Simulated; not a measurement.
Md+, configuration [Xe] 4f14 5d10 5f14 6s1 6p6 7s1 (not the ground configuration). All-electron calculation, Dirac Kohn-Sham, BLYP, spin-unpolarised, spherical densities, point nucleus. Program: a radial shooting solver on a logarithmic mesh with Libxc functionals.

Unscreened Slater integrals over Kohn-Sham orbitals (cm^-1). Large and small components are both included.

| integral | value |
|---|---|
| F0(7s1/2,7s1/2) | 57619 |
| F0(7s1/2,5f7/2) | 72963 |
| G3(7s1/2,5f7/2) | 4227.4 |
| F0(7s1/2,5f5/2) | 73216 |
| G3(7s1/2,5f5/2) | 3828.4 |
| F0(7s1/2,6p3/2) | 70272 |
| G1(7s1/2,6p3/2) | 9675.1 |
| F0(5f7/2,5f7/2) | 179930 |
| F2(5f7/2,5f7/2) | 87305 |
| F4(5f7/2,5f7/2) | 56509 |
| F6(5f7/2,5f7/2) | 41339 |
| F0(5f7/2,5f5/2) | 183500 |
| F2(5f7/2,5f5/2) | 89262 |
| F4(5f7/2,5f5/2) | 57855 |
| G2(5f7/2,5f5/2) | 89098 |
| G4(5f7/2,5f5/2) | 57771 |
| G6(5f7/2,5f5/2) | 42296 |
| F0(5f7/2,6p3/2) | 135800 |
| F2(5f7/2,6p3/2) | 56694 |
| G2(5f7/2,6p3/2) | 35919 |
| G4(5f7/2,6p3/2) | 26332 |
| F0(5f5/2,5f5/2) | 187260 |
| F2(5f5/2,5f5/2) | 91424 |
| F4(5f5/2,5f5/2) | 59362 |
| F0(5f5/2,6p3/2) | 137260 |
| F2(5f5/2,6p3/2) | 56086 |
| G2(5f5/2,6p3/2) | 34002 |
| G4(5f5/2,6p3/2) | 25169 |
| F0(6p3/2,6p3/2) | 118360 |
| F2(6p3/2,6p3/2) | 64229 |

Cost: the calculation behind this took 0.33 s of wall time on one thread (processor not recorded).
